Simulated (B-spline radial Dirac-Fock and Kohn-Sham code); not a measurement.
Model: relativistic Hartree-Fock (Dirac-Fock) wave functions, averaged over the configuration. Program: a radial atomic solver.

Q: This computed X-ray form factor belongs to an atom or ion in its tabulated ground configuration. Which?

```csv
sin θ/λ (Å⁻¹),f₀
0.03,30.994
0.05,30.983
0.14,30.867
0.23,30.643
0.55,29.062
1.08,24.650
1.35,22.112
1.69,19.049
3.3,9.175
```

A: Po⁵³⁺, with 31 electrons in [Ar] 3d10 4s2 4p1. f₀ tends to the number of electrons as s goes to zero, which the first rows give only roughly, and the rate of fall reflects the nuclear charge, 84.

Q: This computed X-ray form factor belongs to an atom or ion in its tabulated ground configuration. Which?

```
sin θ/λ (Å⁻¹)     f₀
         0.05  6.999
         0.07  6.998
         0.12  6.995
         0.15  6.991
         0.33  6.959
         0.43  6.930
         0.55  6.886
         1.54  6.175
         5.59  2.264
```

A: Pr⁵²⁺, with 7 electrons in [He] 2s2 2p3. f₀ tends to the number of electrons as s goes to zero, which the first rows give only roughly, and the rate of fall reflects the nuclear charge, 59.

Q: This computed X-ray form factor belongs to an atom or ion in its tabulated ground configuration. Which?

```tsv
sin θ/λ (Å⁻¹)	f₀
0.05	9.000
0.25	8.992
0.4	8.979
1	8.870
1.2	8.814
1.8	8.589
3	7.925
5	6.443
6	5.661
```

A: Lr⁹⁴⁺, with 9 electrons in [He] 2s2 2p5. f₀ tends to the number of electrons as s goes to zero, which the first rows give only roughly, and the rate of fall reflects the nuclear charge, 103.

Q: This computed X-ray form factor belongs to an atom or ion in its tabulated ground configuration. Which?

```tsv
sin θ/λ (Å⁻¹)	f₀
0.2	35.778
0.3	35.503
0.6	34.085
0.7	33.439
1.4	27.512
1.8	23.891
2.5	18.589
3	15.776
3.5	13.566
```

A: Ds⁷⁴⁺, with 36 electrons in [Ar] 3d10 4s2 4p6. f₀ tends to the number of electrons as s goes to zero, which the first rows give only roughly, and the rate of fall reflects the nuclear charge, 110.
